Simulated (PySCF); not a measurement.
# Simulated absorption spectrum

Compound: (H2Ga-mu-OMe)2, C₂H₁₀Ga₂O₂.
Cartesian coordinates in Å at the PBE0-D3(BJ)/def2-SVP level; atoms count from 1:
```xyz
16
C2H10Ga2O2 angstrom
Ga    -0.2276    1.3640    0.5631
H     -1.7210    1.8416    0.5314
H      1.0200    2.1462    1.0983
O     -0.2462   -0.5061    1.1418
C     -1.2003   -1.0211    2.0399
Ga     0.1855   -1.3684   -0.5606
H      1.6434   -1.9432   -0.5834
H     -1.1281   -2.0535   -1.0741
O      0.3028    0.5026   -1.1056
C      1.2326    1.0177   -2.0278
H     -1.2207   -0.4169    2.9611
H     -2.2153   -1.0260    1.6040
H     -0.9374   -2.0527    2.3235
H      1.7263    1.9174   -1.6235
H      2.0180    0.2751   -2.2486
H      0.7337    1.2895   -2.9729
```

Theory: TDDFT wB97X-D/def2-SVPD, vertical, gas phase, core orbitals frozen in the response in PySCF. Relativistic effects, spin–orbit coupling among them, are left out although an element past zinc is present.

Broadening: Gaussians 0.4 eV wide at half height, area fixed by f = 4.319×10⁻⁹ ∫ε dν̃. The width is an assumption, not a result. The curve ends short of the highest state used, and states not computed would add to its high-energy end.

```
E (eV)  ε (L mol⁻¹ cm⁻¹)
  5.72                 0
  5.80                 0
  5.88                 0
  5.95                 1
  6.03                 1
  6.11                 3
  6.19                 4
  6.27                 6
  6.34                 6
  6.42                 6
  6.50                 5
  6.58                 4
  6.65                 5
  6.73                 8
  6.81                16
  6.89                38
  6.96                87
  7.04               221
  7.12               541
  7.20              1322
  7.28              3135
  7.35              6160
  7.43             11503
  7.51             17727
  7.59             22163
  7.66             22582
  7.74             18860
  7.82             12848
  7.90              7480
  7.97              4558
```

Q: Where are the band maxima, and which computed states make them?

A: 196 nm (6.33 eV), ε about 6.2, made up of S1 (99%); 162 nm (7.63 eV), ε about 23000, made up of S6 (99%) (ε in L mol⁻¹ cm⁻¹; maxima over ε = 5, shares over 10%). The states used: S1 6.32 eV (f 0.0001); S2 6.83 eV (f 0.0001); S3 7.30 eV (f 0.0076); S4 7.51 eV (f 0.0000); S5 7.55 eV (f 0.0010); S6 7.63 eV (f 0.337); S7 7.80 eV (f 0.0001); S8 7.82 eV (f 0.0002); S9 8.06 eV (f 0.0021); S10 8.08 eV (f 0.0006); S11 8.15 eV (f 0.031); S12 8.53 eV (f 0.0014); S13 8.54 eV (f 0.0002); S14 8.57 eV (f 0.010).

Q: Does any computed singlet lie in the visible range?

A: No computed singlet lies in the visible range (380 to 750 nm); the lowest, at 196 nm, stands 3.06 eV above its violet end (3.26 eV).

Q: On this curve, what absorbance would a 10⁻⁵ mol/L sample give at 193 nm over a 1 cm path?

A: 193 nm is 6.424 eV, where ε is about 5.5 L mol⁻¹ cm⁻¹, so A = ε c l ≈ 5.5e-05 (Beer–Lambert, with the gas-phase spectrum and the assumed width).

Q: Coming from long wavelengths, where does ε first pass 100 L mol⁻¹ cm⁻¹?

A: At about 178 nm (6.97 eV), 0.65 eV above S1.

The vertical ionisation energy (ΔSCF) is 9.69 eV, 1.11 eV above S14.

The run took 16 min of wall time (with the writing of density and orbital grids) on one thread of an Intel Xeon at 2.50 GHz, no GPU, shared host, and the process peaked at 1.4 GiB of memory.

One conformer stands for the species.
